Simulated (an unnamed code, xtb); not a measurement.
One start, two levels: Ga2(mu-F)2H2F2, with bridging fluorines and terminal hydrogens (intended: bonds 6 F–Ga, 2 Ga–H), every atom displaced at random, sigma 0.30 A.

```xyz
8

Ga     0.6700     0.7239    -1.0192
Ga    -0.7140    -1.1884     0.5108
H     -1.9227     0.0222     0.7900
F      0.8595     2.8314    -0.1476
F     -0.5522    -0.0620    -0.9899
H      2.6682     0.2291    -1.6637
F      0.3815     0.1198     1.6273
F     -1.3902    -2.6761     0.8921
```
Charge 0, spin multiplicity 1.

With GFN2-xTB (xtb) the first stationary point (minimum) lies 5.21 eV below the start; the intended bonds are there; point group C2h.

Task: What does B3LYP (VWN5)/def2-TZVP, restricted as run in the unnamed code give from the same start?

Result: The same connectivity: the first stationary point (minimum) lies 9.81 eV below the start; the intended bonds are there; point group C2h.
Distances (Å): Ga1–F4 1.752, Ga1–F5 1.938, Ga1–H6 1.534, Ga1–F7 1.938, Ga2–H3 1.534, Ga2–F5 1.938, Ga2–F7 1.938, Ga2–F8 1.751; angles (°): F4–Ga1–F5 103.5, F4–Ga1–H6 129.1, F4–Ga1–F7 103.5, F5–Ga1–H6 115.0, F5–Ga1–F7 79.2, H6–Ga1–F7 115.0, H3–Ga2–F5 115.0, H3–Ga2–F7 115.0, H3–Ga2–F8 129.1, F5–Ga2–F7 79.2, F5–Ga2–F8 103.5, F7–Ga2–F8 103.5, Ga1–F5–Ga2 100.8, Ga1–F7–Ga2 100.8.  Bonds are judged by distance (1.2 times the sum of covalent radii, 1.32 for bridging hydrogen, 1.5 where pieces are held stiffly; atoms across a flat four-ring of two O, N, S or halogen bridges, and doubly bridged s-block atoms, are not joined).
